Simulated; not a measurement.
The numbers below are computed, except where a source is named.
Problem. Mean orbital radii <r> (bohr) of the rutherfordium ion Rf3+, [Rn] 5f14 7s1, of relativity; Dirac values are averaged over j with weights 2j + 1. Spin-unpolarised spherical Kohn-Sham, PBE, point nucleus unless stated (finite: rms radius 5.9532 fm), a radial shooting solver on a logarithmic mesh with Libxc functionals. A level marked "c x" has the speed of light scaled by that factor.

| shell | non-rel. |
|---|---|
| 3d | 0.1217 |
| 4s | 0.3117 |
| 4p | 0.3092 |
| 4d | 0.3015 |
| 4f | 0.2813 |
| 5s | 0.6231 |
| 5p | 0.6425 |
| 5d | 0.6931 |
| 6s | 1.386 |
| 5f | 0.8776 |
| 6p | 1.532 |
| 7s | 3.164 |

Give the values at the level "Dirac, finite nucleus".

Solution. 
shell  Dirac, finite nucleus  change of magnitude (%)
3d                    0.1187                    -2.44
4s                    0.2612                   -16.18
4p                    0.2843                    -8.06
4d                    0.2971                    -1.45
4f                    0.2856                    +1.55
5s                    0.5261                   -15.57
5p                    0.5946                    -7.46
5d                    0.6898                    -0.47
6s                     1.141                   -17.68
5f                    0.9380                    +6.87
6p                     1.420                    -7.34
7s                     2.712                   -14.29

Time and hardware: of two timed runs behind this, the shorter took 0.19 s of wall time and the longer 0.26 s, on one thread (processor not recorded).
